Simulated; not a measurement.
Tm2+, configuration [Xe] 4f13. Calculated with a radial shooting solver on a logarithmic mesh with Libxc functionals: Dirac Kohn-Sham, OLYP, spin-unpolarised, spherical densities, point nucleus; open shells fill j = l - 1/2 first.

Spin-orbit splittings of the eigenvalues, e(l+1/2) - e(l-1/2), with zeta = 2 splitting/(2l+1) and mean radii in bohr:

| shell | occ. | splitting (eV) | zeta (eV) | <r> j=l-1/2 | <r> j=l+1/2 |
|---|---|---|---|---|---|
| 2p | 6 | 980.0 | 653.4 | 0.07008 | 0.07746 |
| 3p | 6 | 207.1 | 138.1 | 0.2102 | 0.2241 |
| 3d | 10 | 45.32 | 18.13 | 0.1972 | 0.2015 |
| 4p | 6 | 46.78 | 31.19 | 0.5060 | 0.5380 |
| 4d | 10 | 8.521 | 3.408 | 0.5648 | 0.5761 |
| 4f | 13 | 1.210 | 0.3456 | 0.7854 | 0.8052 |
| 5p | 6 | 5.808 | 3.872 | 1.382 | 1.492 |
| 5d | 0 | 0.3464 | 0.1385 | 2.478 | 2.548 |

Run time: the run behind this took 0.26 s on one thread of Arm Neoverse N1. The host was shared, so the time is rough.
